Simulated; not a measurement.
Reactions of C$_{2}$H$_{7}$ClSSi, SMILES `C[SiH](S)CCl`.

Isolated molecules relaxed with PBE0-D4/def2-TZVP; ΔE leaves out vibrations. CCSD(T)/CBS is the MP2 limit (def2-TZVPP, def2-QZVPP) plus CCSD(T) − MP2 in def2-TZVPP, frozen cores. This one scheme is used for every species. Functionals use def2-TZVPP. Elements past krypton have def2 core potentials. For In outer-core shells are correlated without core-valence functions, which leaves a few kJ/mol of doubt a bond. One conformer a species, not always the lowest.

| reaction | CCSD/CBS(def2) (eV) | MP2/CBS(def2) (eV) | ωB97X-V (eV) | CCSD(T)/CBS(def2) (eV) |
| --- | --- | --- | --- | --- |
| `C[SiH](S)CCl` + `O[CH2][In]([F])[F]` → `O[SiH](S)CCl` + `C[CH2][In]([F])[F]` | -1.77 | -1.79 | -1.66 | -1.73 |
| `C[SiH](S)CCl` → `C[Si](C)(S)Cl` | -1.92 | -1.99 | -1.89 | -1.91 |
| `C[SiH](S)CCl` + `[CH3][AlH2]` → `[CH3][AlH][SiH](C)S` + `CCl` | -0.01 | 0.07 | 0.00 | -0.01 |
| `C[SiH](S)CCl` + CH₃NH₂ → `CN[SiH](C)S` + `CCl` | -0.63 | -0.62 | -0.62 | -0.61 |

Largest T1 diagnostic: 0.016, for `O[CH2][In]([F])[F]`.

Wall-clock times of runs on species here: CCSD(T)/def2-QZVPP single point (2 runs), 28 s to 6.2 min each. They ran on 2 threads (processor not recorded). Development build of the program.
